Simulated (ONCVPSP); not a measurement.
## What one change does to a pseudopotential (neptunium (Np), ONCV)

```
Element                 : neptunium
Generator               : ONCVPSP 4.0.1
Type                    : optimised norm-conserving Vanderbilt (ONCV)
Functional              : LDA (Perdew-Zunger)
Relativity              : scalar-relativistic
Frozen core             : [Xe] 4f14 5d10
Valence charge          : 15
Reference configuration : 5f4 6s2 6p6 6d1 7s2
Partial waves           : 6s+7s: rc 2.05 bohr, ncon 4, nbas 8, qcut 5.6 1/bohr, 2 projectors; 6p: rc 2.45 bohr, ncon 4, nbas 9, qcut 5.4 1/bohr, 1 projector; 6d: rc 2.75 bohr, ncon 5, nbas 8, qcut 3.3 1/bohr, 3 projectors, debl 1 Ha; 5f: rc 1.60 bohr, ncon 3, nbas 8, qcut 10.3 1/bohr, 2 projectors, debl 0.5 Ha
Local potential         : polynomial inside 1.00 bohr (lpopt 5, dvloc0 0 Ha)
Core correction         : polynomial model core, fcfact 0.55
```

Change: core correction Teter function, fcfact 2.75, rcfact 1.25.

Cutoffs: the cutoffs (Ha) at which the residual kinetic energy of the hardest occupied pseudo-wave falls to 1 and 0.1 mHa per electron; they do not see the model core or the augmentation charge, which bear on the density cutoff. Errors are all-electron minus pseudo energies relative to the spin-unpolarised reference configuration.

**Question.** Predict the effect on cutoff, ghosts and configuration errors.

**Answer.** The potential gets neither clearly harder nor softer (41 Ha and 46 Ha → 41 Ha and 46 Ha); both files keep a bound ghost (p, s); the errors of the 3 common tests hardly move. A model core, the more so a compact one, raises the density cutoff, which this test does not measure.

```csv
quantity,base,changed
"cutoff, loose",41 Ha,41 Ha
"cutoff, tight",46 Ha,46 Ha
bound ghosts,"s, p","s, p"
GHOST(+) flags under 300 eV,"d at 49.8 eV, s at 161.2 eV","d at 49.8 eV, s at 161.2 eV"
tests with a reliable result,3 of 4,3 of 4
"error for 5f4 6s2 6p6 6d1 7s1, meV [ΔE 7.05 eV]",-4.0,-3.9
"error for 5f4 6s2 6p6 6d1 7s0, meV [ΔE 19.61 eV]",-11,-10
"error for 5f4 6s2 6p5 6d1 7s2, meV [ΔE 28.60 eV]",-51,-47
s: phases at 2.08 bohr within 0.05 rad from the reference energy up to (Ha; the scan ends near 5),to the end of the scan,to the end of the scan
p: phases at 2.49 bohr within 0.05 rad from the reference energy up to (Ha; the scan ends near 5),0.4,0.4
d: phases at 2.79 bohr within 0.05 rad from the reference energy up to (Ha; the scan ends near 5),to the end of the scan,to the end of the scan
f: phases at 1.62 bohr within 0.05 rad from the reference energy up to (Ha; the scan ends near 5),3.5,3.5
"rms error of d²Exc/dni dnj with the model core, mHa",0.73,3.07
```

 A true bound ghost makes a file unfit for plane-wave use even where its test errors are small: the radial tests pick states by their node count and pass the ghost by.

The phases are scanned on a grid, which can step over a narrow ghost, so a range of agreement may be shorter than given.

Run times: two timed runs behind this needed 5 s of wall time each, on one thread (processor not recorded).
